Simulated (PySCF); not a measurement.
Isomers of C8H6O2, one GFN2-xTB conformer each. Single-point energies are computed at PBE0/pcSseg-1 (PySCF, gas phase, no added dispersion term), electronic only.

```
             SMILES  GFN2-xTB relative energy (kJ/mol)
 C=C(C)C#CC#CC(=O)O                              388.5
  c1coc(-c2ccco2)c1                               65.0
   C#Cc1ccc(=O)oc1C                              213.6
  c1coc(-c2ccoc2)c1                               66.2
    O=C1OCc2ccccc21                                0.0
C=CC1=CC=CC(=O)C1=O                              291.5
 C#C/C=C/C#CC(=O)OC                              427.0
```

Conformers: `[CH2:1]=[C:2]([CH3:3])[C:4]#[C:5][C:6]#[C:7][C:8](=[O:9])[OH:10]` with C7–C8–O10–H 180°; `[cH:1]1[cH:2][o:3][c:4](-[c:5]2[cH:6][cH:7][cH:8][o:9]2)[cH:10]1` with O3–C4–C5–C6 0°; `[cH:1]1[cH:2][o:3][c:4](-[c:5]2[cH:6][cH:7][o:8][cH:9]2)[cH:10]1` with O3–C4–C5–C6 180°; `[CH2:1]=[CH:2][C:3]1=[CH:4][CH:5]=[CH:6][C:7](=[O:8])[C:9]1=[O:10]` with C1–C2–C3–C4 180°; `[CH:1]#[C:2]/[CH:3]=[CH:4]/[C:5]#[C:6][C:7](=[O:8])[O:9][CH3:10]` with C6–C7–O9–C10 180°.

What does PBE0/pcSseg-1 give for the same structures?

| SMILES | PBE0/pcSseg-1 E (Eh) | PBE0/pcSseg-1 (kJ/mol) | GFN2-xTB (kJ/mol) | point group |
| --- | --- | --- | --- | --- |
| O=C1OCc2ccccc21 | -458.35440 | 0.0 | 0.0 | Cs |
| c1coc(-c2ccco2)c1 | -458.29134 | 165.5 | 65.0 | C2h |
| c1coc(-c2ccoc2)c1 | -458.28936 | 170.8 | 66.2 | Cs |
| C=CC1=CC=CC(=O)C1=O | -458.26598 | 232.1 | 291.5 | Cs |
| C#Cc1ccc(=O)oc1C | -458.25999 | 247.9 | 213.6 | near Cs |
| C=C(C)C#CC#CC(=O)O | -458.20218 | 399.7 | 388.5 | Cs |
| C#C/C=C/C#CC(=O)OC | -458.17667 | 466.6 | 427.0 | Cs |

Both levels put the same isomer lowest; measured from each level's own lowest isomer, the values differ by up to 104.6 kJ/mol (c1coc(-c2ccoc2)c1: 66.2 against 170.8). As drawn, the lowest has an aromatic ring, which the highest lacks; the highest has a C≡C bond and a C=C bond outside aromatic rings, which the lowest lacks. Neighbours about 10 kJ/mol apart or less (c1coc(-c2ccco2)c1 and c1coc(-c2ccoc2)c1) can change places with a better method, another conformer or zero-point energy.

Which frontier levels, dipoles and rotational constants go with these structures?

```csv
SMILES,"HOMO (eV, PBE0/pcSseg-1)",LUMO (eV),dipole (D),"A, B, C (MHz)"
O=C1OCc2ccccc21,-7.84,-1.53,5.24,"2783, 1271, 877.5"
c1coc(-c2ccco2)c1,-5.77,-0.81,0.00,"4669, 886.0, 744.7"
c1coc(-c2ccoc2)c1,-5.96,-0.49,1.02,"4722, 850.2, 720.5"
C=CC1=CC=CC(=O)C1=O,-7.06,-3.84,5.11,"2314, 1241, 807.6"
C#Cc1ccc(=O)oc1C,-6.77,-1.91,4.27,"2889, 1014, 754.1"
C=C(C)C#CC#CC(=O)O,-7.21,-2.40,3.17,"5310, 377.3, 353.0"
C#C/C=C/C#CC(=O)OC,-7.21,-2.50,1.99,"7978, 383.7, 366.9"
```

Run times: 7 timed runs behind this (PBE0/pcSseg-1 NMR shielding; inputs of 16 atoms) took 23 s to 1.9 min of wall time each (median 34 s), on one thread of Arm Neoverse N1 or Arm Neoverse V2 (where recorded). Some hosts were shared with other jobs, which can slow a run.
